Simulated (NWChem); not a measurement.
AlAsH$_{6}$O; SMILES of its parts [AsH3].[OH][AlH2]

```xyz
9

Al    -0.6497     1.5539    -0.0001
H     -1.4200     1.4974     1.3986
H     -1.4058     1.4368    -1.3925
O      0.9181     2.2907    -0.0668
H      1.3284     2.5626     0.7639
As     0.0558    -1.1594    -0.0038
H      0.8791    -1.8106     1.0996
H      0.8898    -1.7092    -1.1512
H     -1.0108    -2.2442    -0.0552
```
Atoms are numbered in this order, from 1.

All runs: NWChem. Pople sets run with spherical d functions. Medium grid unless said otherwise, to which SCAN and Minnesota functionals are sensitive. Geometry: optimised at B3LYP/6-31G* (spherical d). Total energies of different functionals are on different scales.

```csv
level,energy (Ha),highest occupied level (eV),orbital gap (eV),dipole (D)
B3LYP/6-31G*,-2556.9099,-7.47,7.11,3.57
PBE/6-31G*,-2556.2687,-6.30,5.33,3.56
MN15/6-31G*,-2556.9584,-8.31,8.65,3.66
LC-BLYP (range parameter 0.33 per bohr)/6-31G*,-2556.1573,-9.90,11.63,3.73
KT2/6-31G*,-2569.0941,-6.39,5.32,3.52
RPBE/6-31G*,-2556.6962,-6.27,5.32,3.54
B3PW91/6-31G*,-2556.8053,-7.47,7.17,3.64
MN15-L/6-31G*,-2556.7306,-6.92,6.12,3.70
TPSS/6-31G*,-2556.8323,-6.46,5.58,3.56
M06-2X/6-31G*,-2556.7700,-8.89,9.43,3.63
```
